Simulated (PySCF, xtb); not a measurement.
CH₃ClF₂OSi, SMILES OC[Si](F)(F)Cl.

GFN2-xTB in xtb at its own geometry gives an orbital gap of 6.34 eV and a dipole moment of 1.88 D.

Coordinates come from a B3LYP-D3(BJ)/def2-SVP optimisation. This is a generated structure with no PubChem entry under its InChIKey; it may be hypothetical. One conformer was computed; it need not be the lowest.

What does PBE/def2-TZVP (PySCF) give? (The exact figures need the calculation; the answer reports its results.)

gap 6.02 eV (levels -6.72 and -0.70 eV), dipole 1.65 D.
